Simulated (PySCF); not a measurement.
Excitations are Tamm–Dancoff values on a coarser integration grid. The basis has no diffuse functions, so Rydberg states are missing or too high.

Cartesian coordinates (Å):
```xyz
7

B      1.2884    -0.2567     0.3735
C      0.3835     0.8006     0.0979
B     -0.9767     0.9075    -0.2911
B     -0.2934    -0.6124    -0.0707
H      2.3409    -0.6841     0.6804
H     -1.9417     1.5174    -0.5763
H     -0.8009    -1.6723    -0.1971
```
Charge 0, multiplicity 1.

Problem. Estimate the LUMO, dipole moment, S1 excitation (TDA), S1 oscillator strength, HOMO–LUMO gap, vertical ionisation energy (Delta-SCF), T1 excitation (TDA) and total energy that PBE0-D3(BJ)/def2-TZVP run with PySCF 2.14.0 returns for this input.

Solution. 
LUMO: -1.94 eV
dipole moment: 0.44 D
S1 excitation (TDA): 3.61 eV
S1 oscillator strength: 0.001
HOMO–LUMO gap: 5.35 eV
vertical ionisation energy (Delta-SCF): 9.56 eV
T1 excitation (TDA): 3.06 eV
total energy: -114.2619 Ha
